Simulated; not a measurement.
Species: C3H7O2, charge 1, multiplicity 1. It need not be the lowest isomer of its formula. 
Coordinates optimised at B3LYP-D3(BJ)/def2-TZVP:
SMILES: CCC(O)=[OH+]
```xyz
12

C     -1.9332     0.0885     0.3223
C     -0.7633     0.3720    -0.6131
C      0.5617    -0.0281    -0.0898
O      0.7529    -0.5597     1.0618
O      1.5917     0.1634    -0.8211
H     -1.8499     0.6392     1.2622
H     -2.0461    -0.9788     0.5258
H     -2.8571     0.4162    -0.1499
H     -0.8721    -0.1326    -1.5800
H     -0.6799     1.4364    -0.8621
H      2.4301    -0.1244    -0.4072
H     -0.0729    -0.6791     1.5689
```
Charge +1, spin multiplicity 1.

Basis-set convergence of Hartree-Fock and CCSD(T) correlation energies (hartree) with the program. Cores are frozen in the correlated levels unless marked. Spin-orbit coupling is left out. Non-relativistic.

| basis | functions | E(HF) | E(corr, CCSD(T)) | rough core time |
|---|---|---|---|---|
| cc-pVDZ | 105 | -267.19644 | -0.84154 | under 20 s |
| cc-pVTZ | 248 | ? | ? | 6 min |

Fill in the missing entries.


- cc-pVTZ, E(HF): -267.27792
- cc-pVTZ, E(corr, CCSD(T)): -1.03425
